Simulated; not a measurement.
Results of a calculation; reference values are marked as such.
The scandium ion Sc+, 20 electrons, occupied as [Ne] 3s2 3p4 3d3 4s1 (not the ground configuration).

Level of theory: scalar-relativistic Kohn-Sham, PBE, spin-polarised, spherical densities, finite nucleus; open shells are filled with parallel spins first; Fermi nuclear charge, rms radius 3.5459 fm (a radial shooting solver on a logarithmic mesh with Libxc functionals).

Energy parts (hartree):
total: -761.77506
kinetic: 767.61230
electron-nucleus: -1802.53720
Hartree: 311.85609
exchange-correlation: -38.70625

Orbitals (lengths in bohr, moments of r in powers of bohr):
1s up: occ. 1; eigenvalue (hartree) -162.1858; <r> 0.07303
1s down: occ. 1; eigenvalue (hartree) -162.1613; <r> 0.07303
2s up: occ. 1; eigenvalue (hartree) -17.88179; <r> 0.3433
2s down: occ. 1; eigenvalue (hartree) -17.83139; <r> 0.3427
2p up: occ. 3; eigenvalue (hartree) -14.73626; <r> 0.3072
2p down: occ. 3; eigenvalue (hartree) -14.68312; <r> 0.3067
3s up: occ. 1; eigenvalue (hartree) -2.45826; <r> 1.062
3s down: occ. 1; eigenvalue (hartree) -2.23645; <r> 1.069
3p up: occ. 3; eigenvalue (hartree) -1.66280; <r> 1.144
3p down: occ. 1; eigenvalue (hartree) -1.44826; <r> 1.159
3d up: occ. 3; eigenvalue (hartree) -0.49756; <r> 1.506
4s up: occ. 1; eigenvalue (hartree) -0.39724; <r> 3.180
3d down: occ. 0; eigenvalue (hartree) -0.31600; <r> 1.646
4p up: occ. 0; eigenvalue (hartree) -0.25771; <r> 3.883

The highest occupied level is 4s up at -10.810 eV. Summed over all electrons, <r^2> = 29.96 bohr^2, which gives a Langevin (diamagnetic) susceptibility term of -23.7 x 10^-6 cm^3/mol. The electron density at the nucleus is 7302 e/bohr^3 (large components only). The density falls to 0.001 e/bohr^3 at r = 4.20 bohr. Spin moment in Bohr magnetons: 6.

Time and hardware: the run behind this needed 0.18 s of wall time on one thread (processor not recorded).
